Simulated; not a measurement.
Rn I, configuration [Rn]. All-electron calculation, Dirac Kohn-Sham, PBEsol, spin-unpolarised, spherical densities, point nucleus. Program: a radial shooting solver on a logarithmic mesh with Libxc functionals.

Radial electron density D(r) = 4 pi r^2 rho(r):

```
   r/bohr * D(r) (the largest magnitude, 161, reaches the edge; | marks zero)
  0.00107 |     *
  0.00145 |        *
 0.001965 |            *
 0.002663 |                  *
 0.003609 |                         *
 0.004892 |                                 *
 0.006683 |                                       *
 0.009057 |                                           *
  0.01227 |                                          *
  0.01664 |                                       *
  0.02255 |                                      *
  0.03056 |                                             *
  0.04141 |                                                      *
  0.05612 |                                                    *
  0.07606 |                                            *
   0.1031 |                                                *
   0.1397 |                                                   *
   0.1893 |                                    *
   0.2566 |                               *
   0.3478 |                                   *
   0.4713 |                     *
   0.6388 |           *
   0.8727 |        *
    1.183 |    *
    1.603 |  *
    2.172 | *
    2.944 |*
     3.99 *
    5.407 *
    7.329 *
```

D(r) has 4 maxima, at r = 0.00997, 0.0463, 0.129, 0.326 bohr, and minima at 0.0198, 0.0824, 0.231 bohr, inside which lie 2.04, 11.02, 30.04 electrons.

Time and hardware: the calculation behind this needed 0.45 s of wall time on one thread (processor not recorded).
